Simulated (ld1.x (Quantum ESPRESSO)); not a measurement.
## Configuration tests for Np (Z = 93) (PAW)

neptunium, PAW, made with ld1.x (Quantum ESPRESSO) 7.5 (revPBE, scalar-relativistic). Core [Xe] 4f14 5d10, reference 5f4 6s2 6p6 6d1 7s1.75 7p0.25. Waves: 6s (bound): rcut 1.80, rcutus 1.95 bohr; 7s (bound): rcut 1.80, rcutus 1.95 bohr; 6p (bound): rcut 2.40, rcutus 3.30 bohr; 7p (bound): rcut 2.40, rcutus 3.30 bohr; 6d (bound): rcut 2.60, rcutus 3.60 bohr; 6d channel at 2.85 Ry: rcut 2.60, rcutus 3.60 bohr; 5f (bound): rcut 1.55, rcutus 1.75 bohr; 5f channel at 3.1 Ry: rcut 1.55, rcutus 1.75 bohr. Local part: all-electron potential smoothed inside 1.35 bohr (lloc = -2). Core correction: a·sin(br)/r model core inside 1.25 bohr. Augmentation charge: PSQ, radius 1.70 bohr.

Energies are relative to the spin-unpolarised reference configuration 5f4 6s2 6p6 6d1 7s1.75 7p0.25; without spin polarisation the order of configurations can differ from experiment. Not all tests gave a result: test run stopped at test 4 of 7 (negative rho).

Its overlap operator is not positive definite in a basis up to 400 Ry (lowest eigenvalue p -0.43), so the file is unfit for use: the generalised eigenproblem breaks down once the basis is large enough, and its test numbers describe a broken file.

```tsv
valence configuration	charge	ΔE all-electron (eV)	error AE − PS (meV)
5f4 6s2 6p6 6d1 7s2 7p0	0	-0.790	+0.4
5f4 6s2 6p6 6d1 7s1 7p0	+1	5.945	-2.9
5f4 6s2 6p6 6d1 7s0 7p0	+2	18.061	-12
```

The ghost test of this file was not conclusive.

Timing: the run behind this took 2.5 s of wall time on one thread (processor not recorded).
